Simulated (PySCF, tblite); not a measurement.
Parent: `[F:1][c:2]1[cH:3][cH:4][cH:5][cH:6][p:7]1`, C5H4FP.

Computed geometry: GFN2-xTB, gas phase. One conformer each, not checked by frequencies here.

```tsv
coordinate of the parent	value
F1–C2	1.356 Å
C2–C3	1.377 Å
C3–C4	1.385 Å
C4–C5	1.386 Å
C5–C6	1.379 Å
C6–P7	1.734 Å
C2–P7	1.741 Å
F1–C2–C3	116.9°
F1–C2–P7	115.5°
C3–C2–P7	127.6°
C2–C3–C4	122.1°
C3–C4–C5	122.4°
C4–C5–C6	123.5°
C5–C6–P7	126.5°
C2–P7–C6	97.9°
```

**Question.** How does the shared frame change in `[CH3:1][CH:2]([CH3:3])[c:4]1[cH:5][cH:6][cH:7][c:8]([F:9])[p:10]1` with C1–C2–C4–C5 -118°, C8H10FP? Atoms pair as F1 = F9, C2 = C8, C3 = C7, C4 = C6, C5 = C5, C6 = C4, P7 = P10 (parent first).

**Answer.** 
| parent | relative | value in the relative | change |
| --- | --- | --- | --- |
| F1–C2 | F9–C8 | 1.358 Å | +0.002 |
| C2–C3 | C8–C7 | 1.377 Å | 0.000 |
| C3–C4 | C7–C6 | 1.383 Å | -0.002 |
| C4–C5 | C6–C5 | 1.387 Å | +0.001 |
| C5–C6 | C5–C4 | 1.382 Å | +0.003 |
| C6–P7 | C4–P10 | 1.750 Å | +0.016 |
| C2–P7 | C8–P10 | 1.737 Å | -0.004 |
| F1–C2–C3 | F9–C8–C7 | 117.1° | +0.2 |
| F1–C2–P7 | F9–C8–P10 | 114.8° | -0.7 |
| C3–C2–P7 | C7–C8–P10 | 128.1° | +0.5 |
| C2–C3–C4 | C8–C7–C6 | 121.4° | -0.7 |
| C3–C4–C5 | C7–C6–C5 | 122.6° | +0.2 |
| C4–C5–C6 | C6–C5–C4 | 125.0° | +1.5 |
| C5–C6–P7 | C5–C4–P10 | 124.2° | -2.3 |
| C2–P7–C6 | C8–P10–C4 | 98.7° | +0.8 |

Of the parent's bonds, C6–P7 changes most (+0.016 Å). Bonds of the relative outside the shared frame: C1–C2 1.528, C2–C3 1.529, C2–C4 1.511 Å.

**Question.** How does the shared frame change in `[CH3:1][CH2:2][c:3]1[cH:4][cH:5][cH:6][cH:7][p:8]1` with C1–C2–C3–C4 86°, C7H9P? Atoms pair as C2 = C3, C3 = C4, C4 = C5, C5 = C6, C6 = C7, P7 = P8 (parent first).

**Answer.** 
| parent | relative | value in the relative | change |
| --- | --- | --- | --- |
| C2–C3 | C3–C4 | 1.382 Å | +0.005 |
| C3–C4 | C4–C5 | 1.386 Å | +0.001 |
| C4–C5 | C5–C6 | 1.385 Å | -0.001 |
| C5–C6 | C6–C7 | 1.379 Å | 0.000 |
| C6–P7 | C7–P8 | 1.732 Å | -0.002 |
| C2–P7 | C3–P8 | 1.746 Å | +0.005 |
| C3–C2–P7 | C4–C3–P8 | 123.7° | -3.9 |
| C2–C3–C4 | C3–C4–C5 | 124.5° | +2.4 |
| C3–C4–C5 | C4–C5–C6 | 122.6° | +0.2 |
| C4–C5–C6 | C5–C6–C7 | 123.0° | -0.5 |
| C5–C6–P7 | C6–C7–P8 | 125.7° | -0.8 |
| C2–P7–C6 | C3–P8–C7 | 100.5° | +2.6 |

Of the parent's bonds, C2–C3 and C2–P7 change most and about equally (+0.005 Å). Bonds of the relative outside the shared frame: C1–C2 1.529, C2–C3 1.505 Å. Point group Cs → C1.

**Question.** How does the shared frame change in `[CH3:1][Si:2]([CH3:3])([CH3:4])[c:5]1[cH:6][cH:7][cH:8][cH:9][p:10]1`, C8H13PSi? Atoms pair as C2 = C5, C3 = C6, C4 = C7, C5 = C8, C6 = C9, P7 = P10 (parent first).

**Answer.** 
```tsv
parent	relative	value in the relative	change
C2–C3	C5–C6	1.383 Å	+0.006
C3–C4	C6–C7	1.386 Å	+0.001
C4–C5	C7–C8	1.385 Å	-0.001
C5–C6	C8–C9	1.379 Å	0.000
C6–P7	C9–P10	1.733 Å	-0.001
C2–P7	C5–P10	1.749 Å	+0.008
C3–C2–P7	C6–C5–P10	122.8°	-4.8
C2–C3–C4	C5–C6–C7	125.0°	+2.9
C3–C4–C5	C6–C7–C8	122.8°	+0.4
C4–C5–C6	C7–C8–C9	123.0°	-0.5
C5–C6–P7	C8–C9–P10	125.2°	-1.3
C2–P7–C6	C5–P10–C9	101.3°	+3.4
```

Of the parent's bonds, C2–P7 changes most (+0.008 Å). Bonds of the relative outside the shared frame: C1–Si2 1.906, Si2–C3 1.907, Si2–C4 1.907, Si2–C5 1.905 Å. Point group Cs → Cs.

**Question.** How does the shared frame change in `[CH3:1][c:2]1[cH:3][cH:4][cH:5][cH:6][p:7]1`, C6H7P? Atoms pair as C2 = C2, C3 = C3, C4 = C4, C5 = C5, C6 = C6, P7 = P7 (parent first).

**Answer.** 
| parent | relative | value in the relative | change |
| --- | --- | --- | --- |
| C2–C3 | C2–C3 | 1.383 Å | +0.006 |
| C3–C4 | C3–C4 | 1.385 Å | 0.000 |
| C4–C5 | C4–C5 | 1.386 Å | 0.000 |
| C5–C6 | C5–C6 | 1.378 Å | -0.001 |
| C6–P7 | C6–P7 | 1.733 Å | -0.001 |
| C2–P7 | C2–P7 | 1.746 Å | +0.005 |
| C3–C2–P7 | C3–C2–P7 | 123.7° | -3.9 |
| C2–C3–C4 | C2–C3–C4 | 124.6° | +2.5 |
| C3–C4–C5 | C3–C4–C5 | 122.6° | +0.2 |
| C4–C5–C6 | C4–C5–C6 | 123.0° | -0.5 |
| C5–C6–P7 | C5–C6–P7 | 125.6° | -0.9 |
| C2–P7–C6 | C2–P7–C6 | 100.5° | +2.6 |

Of the parent's bonds, C2–C3 and C2–P7 change most and about equally (+0.005 to +0.006 Å). Bonds of the relative outside the shared frame: C1–C2 1.503 Å. Point group Cs → Cs.

**Question.** How does the shared frame change in `[CH3:1][O:2][c:3]1[cH:4][cH:5][cH:6][cH:7][p:8]1` with C1–O2–C3–C4 180°, C6H7OP? Atoms pair as C2 = C3, C3 = C4, C4 = C5, C5 = C6, C6 = C7, P7 = P8 (parent first).

**Answer.** 
```json
{"parent": "C2–C3", "relative": "C3–C4", "value in the relative": "1.391 Å", "change": "+0.014"}
{"parent": "C3–C4", "relative": "C4–C5", "value in the relative": "1.379 Å", "change": "-0.006"}
{"parent": "C4–C5", "relative": "C5–C6", "value in the relative": "1.389 Å", "change": "+0.003"}
{"parent": "C5–C6", "relative": "C6–C7", "value in the relative": "1.375 Å", "change": "-0.004"}
{"parent": "C6–P7", "relative": "C7–P8", "value in the relative": "1.733 Å", "change": "-0.001"}
{"parent": "C2–P7", "relative": "C3–P8", "value in the relative": "1.755 Å", "change": "+0.014"}
{"parent": "C3–C2–P7", "relative": "C4–C3–P8", "value in the relative": "124.1°", "change": "-3.5"}
{"parent": "C2–C3–C4", "relative": "C3–C4–C5", "value in the relative": "124.2°", "change": "+2.1"}
{"parent": "C3–C4–C5", "relative": "C4–C5–C6", "value in the relative": "122.8°", "change": "+0.4"}
{"parent": "C4–C5–C6", "relative": "C5–C6–C7", "value in the relative": "122.8°", "change": "-0.7"}
{"parent": "C5–C6–P7", "relative": "C6–C7–P8", "value in the relative": "126.5°", "change": "0.0"}
{"parent": "C2–P7–C6", "relative": "C3–P8–C7", "value in the relative": "99.6°", "change": "+1.7"}
```

Of the parent's bonds, C2–C3 and C2–P7 change most and about equally (+0.014 Å). Bonds of the relative outside the shared frame: C1–O2 1.403, O2–C3 1.359 Å. Point group Cs → Cs.
